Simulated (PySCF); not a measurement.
Spectrum to structure. The calculation used TDDFT PBE0/def2-SVPD, vertical, gas phase, core orbitals frozen in the response in PySCF. Geometries: PBE0-D3(BJ)/def2-SVP, one conformer each.

```csv
state,E (eV),f,"main configurations (H = HOMO, L = LUMO)"
S1,6.82,0.012,"H→L (52%), H→L+1 (46%)"
S2,7.04,0.012,"H→L+1 (45%), H→L (40%), H→L+2 (11%)"
S3,7.41,0.032,H→L+2 (84%)
S4,7.43,0.0044,H→L+3 (93%)
S5,7.90,0.0088,"H-1→L (74%), H-1→L+1 (15%)"
S6,8.09,0.0065,"H→L+4 (64%), H-1→L+1 (10%)"
S7,8.13,0.015,"H-1→L+1 (34%), H→L+4 (22%), H-2→L+1 (21%)"
S8,8.18,0.020,"H→L+6 (63%), H→L+5 (23%)"
S9,8.23,0.0098,"H→L+5 (67%), H→L+6 (13%), H→L+10 (8%)"
S10,8.34,0.014,"H-1→L+1 (28%), H-2→L+1 (20%), H-2→L (20%)"
```

Triplets computed (Tamm–Dancoff): 6.66, 6.96, 7.30, 7.36 eV.

Task: Which structure fits? All have the formula C7H13FO2.
A. `C[C@H](F)C(=O)OC(C)(C)C`
B. `CCO/C(OC)=C(/CF)C`
C. `C(OC)(OC)/C(=C(/F)C)C`
D. `CC[C@@]1(O[C@@H](C)F)CCO1`
E. `CCO[C@@H]1C[C@@H]1[C@@H](F)OC`

Result: E. Its S1 lies at 6.82 eV; the nearest of the others has S1 at 6.37 eV. S1 is HOMO→LUMO (52%), HOMO→LUMO+1 (46%). Löwdin shares by element: HOMO oxygen 41% or more, carbon 36% or more (atoms not listed hold the other 23%); LUMO carbon 36% or more, hydrogen 7% or more (atoms not listed hold the other 57%). At the same level the other candidates give, for their lowest levels:
- `COC(OC)/C(C)=C(\C)F`: 6.37 eV (f 0.000); 6.63 eV (f 0.140); 6.90 eV (f 0.228); 6.97 eV (f 0.002); 7.06 eV (f 0.001); T1 4.09 eV; HOMO -6.81, LUMO 0.36 eV
- `CCO/C(OC)=C(\C)CF`: 6.02 eV (f 0.019); 6.44 eV (f 0.379); 6.70 eV (f 0.007); 6.91 eV (f 0.100); 6.98 eV (f 0.022); T1 4.14 eV; HOMO -6.54, LUMO 0.43 eV
- `C[C@H](F)C(=O)OC(C)(C)C`: 5.77 eV (f 0.001); 7.45 eV (f 0.014); 7.86 eV (f 0.099); 7.99 eV (f 0.000); 8.13 eV (f 0.008); T1 5.27 eV; HOMO -7.92, LUMO 0.01 eV
- `CC[C@@]1(O[C@@H](C)F)CCO1`: 7.31 eV (f 0.001); 7.75 eV (f 0.015); 7.86 eV (f 0.008); 8.04 eV (f 0.009); 8.13 eV (f 0.009); T1 7.13 eV; HOMO -7.77, LUMO 0.70 eV

Conformer computed: `[CH3:1][CH2:2][O:3][C@@H:4]1[CH2:5][C@@H:6]1[C@@H:7]([F:8])[O:9][CH3:10]`: C1–C2–O3–C4 -79°, C2–O3–C4–C5 174°, C5–C6–C7–F8 69°, C6–C7–O9–C10 173°.

Without π bonds the low states are Rydberg-like; a valence basis with one diffuse set may place them up to an eV too high.

Timing: 5 timed runs behind this (TDDFT PBE0/def2-SVPD; inputs of 23 atoms) took 2.6 to 8.2 min of wall time each (median 6.9 min), on one thread of Arm Neoverse V1 or Arm Neoverse V2. The hosts were shared with other jobs.
